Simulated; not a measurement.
Results of a calculation; reference values are marked as such.
Ionisation ladder of curium, from Cm I to Cm VII. Each ion is in the ground configuration listed by NIST, and IE = E(next ion) - E(this ion). Level of theory: scalar-relativistic Kohn-Sham, BLYP, spin-unpolarised, spherical densities, point nucleus (a radial shooting solver on a logarithmic mesh with Libxc functionals).

species     configuration  E (hartree)  IE, Delta-SCF (eV)  -e(HOMO) (eV)  HOMO  <r> HOMO (bohr)  IE, NIST (eV)       kind  error (eV)
Cm I     [Rn] 5f7 6d1 7s2  -31227.0000               5.075          1.871    6d             3.23          5.992       exp.      -0.918
Cm II        [Rn] 5f7 7s2  -31226.8135              10.197         10.451    7s             3.47           12.4  semi-emp.      -2.203
Cm III           [Rn] 5f8  -31226.4388              23.484         16.695    5f             1.27           20.1  semi-emp.      +3.384
Cm IV            [Rn] 5f7  -31225.5758              38.118         30.491    5f             1.20           37.7  semi-emp.      +0.418
Cm V             [Rn] 5f6  -31224.1749              54.182         45.886    5f             1.15             51     theory      +3.182
Cm VI            [Rn] 5f5  -31222.1838              71.449         62.579    5f             1.10             69     theory      +2.349
Cm VII           [Rn] 5f4  -31219.5581              111.35         80.397    5f             1.07             97     theory       +14.3

Reference values: NIST Atomic Spectra Database (exp. = measured, semi-emp. = semi-empirical, theory = theoretical value adopted there). Errors are taken from the NIST values before rounding. The ionisation energy per charge of the ion left behind rises most, in proportion, at Cm III ([Rn] 5f8), from 5.098 to 7.828 eV. Against the entries that are not theoretical the mean signed error is -3.8 % and the largest -17.8 %. Spin polarisation and multiplet splitting are left out, so open shells lie too high by an amount that depends on their filling. Spin-orbit splitting is averaged out at the scalar-relativistic level.

Beside tabulated values, note that spin-unpolarised runs miss the spin-polarisation part of the exchange energy of open shells, and scalar-relativistic runs lack spin-orbit coupling.

Timing: 8 timed runs behind this took 0.2 to 3.7 s of wall time each (median 0.21 s), on one thread (processor not recorded).
